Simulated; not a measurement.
Problem. Coherent X-ray form factor from a spherical all-electron density. All-electron calculation, scalar-relativistic Kohn-Sham, PBE, spin-polarised, spherical densities, point nucleus. Program: a radial shooting solver on a logarithmic mesh with Libxc functionals.

sin(theta)/lambda (1/angstrom),f0 (electrons)
0.05,71.806
0.1,71.229
0.15,70.289
0.2,69.015
0.25,67.445
0.3,65.627
0.4,61.441
0.5,56.861
0.6,52.239
0.8,43.803
1,36.999
1.25,30.481
1.5,25.437
2,18.474

The species is in the configuration that NIST lists as its ground one. Which atom or ion scatters so?

Solution. The americium ion Am23+, [Xe] 4f14 5d4. Extrapolating in s^2 from the first two rows gives f0(0) = 72.0, near the electron count 72; among species with that count, the fall with angle is slower the higher Z, and the table is that of Z = 95.

The run behind this took 0.28 s of wall time on one thread (processor not recorded).
